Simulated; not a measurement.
Polarisabilities and homonuclear dispersion coefficients (atomic units). Calculated with a radial shooting solver on a logarithmic mesh with Libxc functionals: scalar-relativistic Kohn-Sham, LDA (Slater exchange, Perdew-Wang correlation), spin-polarised, spherical densities, finite nucleus; open shells are filled with parallel spins first (spin-orbit coupling, left out, can overturn this in heavy ions); Fermi nuclear charge, rms radius of each element as measured or else 0.836 A^(1/3) + 0.57 fm. Response by self-consistent Sternheimer equations with the Hartree and adiabatic LDA kernel, the relativistic mass of each level held fixed and spin-orbit coupling left out. For heavy and open-shell atoms this level of theory can miss by tens of per cent. "Uncoupled" leaves out the induced potential. Quadrupole and octupole values are given only where no p, d or f shell is open.

[
 {"species": "Es+", "configuration": "[Rn] 5f11 7s1", "alpha1 (bohr^3)": "47.07", "alpha1, uncoupled": "78.89", "alpha2 (bohr^5)": "-", "alpha3 (bohr^7)": "-", "C6": "411.5", "C8": "-", "recommended alpha1": "-"},
 {"species": "Bi3+", "configuration": "[Hg]", "alpha1 (bohr^3)": "9.389", "alpha1, uncoupled": "17.94", "alpha2 (bohr^5)": "25.41", "alpha3 (bohr^7)": "163.6", "C6": "57.58", "C8": "890.3", "recommended alpha1": "-"},
 {"species": "Po2+", "configuration": "[Hg] 6p2", "alpha1 (bohr^3)": "16.14", "alpha1, uncoupled": "26.37", "alpha2 (bohr^5)": "-", "alpha3 (bohr^7)": "-", "C6": "-", "C8": "-", "recommended alpha1": "-"},
 {"species": "P", "configuration": "[Ne] 3s2 3p3", "alpha1 (bohr^3)": "27.95", "alpha1, uncoupled": "41.92", "alpha2 (bohr^5)": "-", "alpha3 (bohr^7)": "-", "C6": "208.3", "C8": "-", "recommended alpha1": "25 +/- 1"},
 {"species": "Co+", "configuration": "[Ar] 3d8", "alpha1 (bohr^3)": "10.58", "alpha1, uncoupled": "14.22", "alpha2 (bohr^5)": "-", "alpha3 (bohr^7)": "-", "C6": "37.94", "C8": "-", "recommended alpha1": "-"},
 {"species": "Pb3+", "configuration": "[Xe] 4f14 5d10 6s1", "alpha1 (bohr^3)": "8.271", "alpha1, uncoupled": "14.08", "alpha2 (bohr^5)": "23.09", "alpha3 (bohr^7)": "138.9", "C6": "47.09", "C8": "705.2", "recommended alpha1": "-"},
 {"species": "Kr", "configuration": "[Kr]", "alpha1 (bohr^3)": "18.08", "alpha1, uncoupled": "27.79", "alpha2 (bohr^5)": "111.0", "alpha3 (bohr^7)": "1514", "C6": "140.9", "C8": "4547", "recommended alpha1": "16.78 +/- 0.02"}
]

Recommended values: Schwerdtfeger and Nagle, table of static dipole polarisabilities (2023 update), measured or computed.

Time and hardware: 7 timed runs behind this took 0.52 to 2.6 s of wall time each (median 1.9 s), on one thread (processor not recorded).
